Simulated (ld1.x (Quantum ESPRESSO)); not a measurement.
u(r) = r·R(r): atom against pseudo-atom (astatine (At))

Columns: radius, all-electron u(r) and pseudo u(r) of the 6p shell (level -6.67 eV) of astatine in the configuration [Xe] 4f14 5d10 6s2 6p5; PBE, scalar-relativistic, TM scheme, ld1.x (Quantum ESPRESSO) 7.5.

```
r (bohr)  all-electron  pseudo
   0.100       -0.1269  0.0022
   0.200        0.0358  0.0087
   0.300        0.2147  0.0197
   0.400        0.0957  0.0350
   0.500       -0.1177  0.0549
   0.600       -0.2749  0.0793
   0.700       -0.3332  0.1084
   0.800       -0.3039  0.1422
   0.900       -0.2152  0.1810
   1.000       -0.0943  0.2247
   1.100        0.0376  0.2733
   1.200        0.1668  0.3263
   1.300        0.2850  0.3828
   1.400        0.3882  0.4413
   1.500        0.4749  0.4994
   1.600        0.5452  0.5541
   1.700        0.6001  0.6024
   1.800        0.6411  0.6414
   1.900        0.6700  0.6700
   2.000        0.6882  0.6882
   2.100        0.6974  0.6974
   2.200        0.6991  0.6991
   2.300        0.6945  0.6945
   2.400        0.6848  0.6848
   2.500        0.6710  0.6710
   2.600        0.6540  0.6540
```

(1) How many radial nodes do the two functions have?

(2) At about which radius was the pseudo-wave matched?

(3) Is the pseudo-wave norm-conserving?

Results:

(1) The all-electron 6p function has n − l − 1 = 4 (the table is too coarse to show those close to the nucleus); the pseudo-wave has 0, since the states of the same l below it are removed with the core.

(2) 2.00 bohr. The columns agree to 0.0005 from 1.80 bohr on; several derivatives are matched, so the curves merge somewhat inside the radius.

(3) Yes: the TM scheme keeps the norm inside the radius equal to the all-electron one, which fixes the energy derivative of the logarithmic derivative at the level.

Cost: the run behind this took 1.7 s of wall time on one thread (processor not recorded).
